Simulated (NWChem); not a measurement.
```csv
,SMILES,formula,geometry optimised at
A,[F][In]([SH])[F],InHSF2,PBE0/def2-SVP
B,[CH3][Mg][I],CH3IMg,PBE0/def2-SVP
C,[F][Sn][NH2],"SnNH2F, singlet",PBE0/def2-SVP
D,[Si](N)F,"SiNH2F, singlet",PBE0/def2-SVP
```

Task: Rank by static isotropic polarisability, lowest first, as NWChem gives it at PBE/def2-SVPD; def2 core potentials past Kr. Flexible species stand in one conformer each, which need not be the lowest.

Result: D (40.7 bohr³), C (52.1 bohr³), A (57.9 bohr³), B (83.2 bohr³)
